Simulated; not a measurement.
Results of a calculation; reference values are marked as such.
Species: Mn4+. Configuration: [Ar] 3d3. Level of theory: non-relativistic Kohn-Sham, r2SCAN, spin-polarised, spherical densities, point nucleus; open shells are filled with parallel spins first; meta-GGA in the generalised Kohn-Sham scheme (a radial shooting solver on a logarithmic mesh with Libxc functionals).

Normalised radial functions P(r) = r R(r), r in bohr:

r          2p up   3d up  3d down
0.007306  0.0229  0.0001   0.0001
0.00837   0.0297  0.0001   0.0001
0.009513  0.0378  0.0001   0.0001
0.01081   0.0481  0.0002   0.0002
0.01229   0.0610  0.0002   0.0002
0.01397   0.0772  0.0004   0.0004
0.01587   0.0974  0.0005   0.0005
0.01804   0.1225  0.0008   0.0007
0.02067   0.1557  0.0011   0.0011
0.02349   0.1943  0.0016   0.0016
0.0267    0.2414  0.0023   0.0023
0.03035   0.2983  0.0032   0.0032
0.03449   0.3666  0.0046   0.0046
0.0392    0.4475  0.0065   0.0065
0.04455   0.5422  0.0092   0.0091
0.05104   0.6589  0.0131   0.0130
0.05801   0.7839  0.0183   0.0182
0.06593   0.9230  0.0253   0.0251
0.07494   1.0741  0.0348   0.0345
0.08517   1.2340  0.0474   0.0471
0.0968    1.3973  0.0642   0.0637
0.11      1.5564  0.0860   0.0853
0.126     1.7107  0.1159   0.1150
0.1433    1.8311  0.1517   0.1505
0.1628    1.9155  0.1960   0.1944
0.1851    1.9530  0.2498   0.2478
0.2103    1.9351  0.3137   0.3110
0.239     1.8574  0.3876   0.3842
0.2717    1.7207  0.4707   0.4662
0.3113    1.5189  0.5665   0.5606
0.3538    1.2903  0.6609   0.6531
0.4021    1.0429  0.7556   0.7460
0.457     0.7977  0.8442   0.8336
0.5194    0.5745  0.9208   0.9087
0.5903    0.3884  0.9791   0.9663
0.6709    0.2440  1.0112   0.9995
0.7686    0.1357  1.0107   1.0019
0.8736    0.0709  0.9764   0.9716
0.9929    0.0333  0.9112   0.9106
1.128     0.0139  0.8192   0.8227
1.283     0.0051  0.7072   0.7137
1.458     0.0016  0.5839   0.5918
1.657     0.0004  0.4587   0.4671
1.898     0.0001  0.3339   0.3439
2.157     0.0000  0.2319   0.2434
2.452     0.0000  0.1496   0.1613
2.787     0.0000  0.0888   0.0988
3.167     0.0000  0.0478   0.0554
3.6       0.0000  0.0231   0.0280
4.091     0.0000  0.0099   0.0126
4.687     0.0000  0.0034   0.0046
5.327     0.0000  0.0011   0.0016
6.055     0.0000  0.0003   0.0004
6.882     0.0000  0.0001   0.0001

2p up: eigenvalue -694.68 eV, 0 radial nodes, <r> = 0.248 bohr, 90 % of the charge inside 0.407 bohr. 3d up: eigenvalue -62.781 eV, 0 radial nodes, <r> = 0.955 bohr, 90 % of the charge inside 1.56 bohr. 3d down (empty): eigenvalue -57.602 eV, 0 radial nodes, <r> = 0.969 bohr, 90 % of the charge inside 1.58 bohr.

Timing: the calculation behind this took 0.15 s of wall time on one thread (processor not recorded).
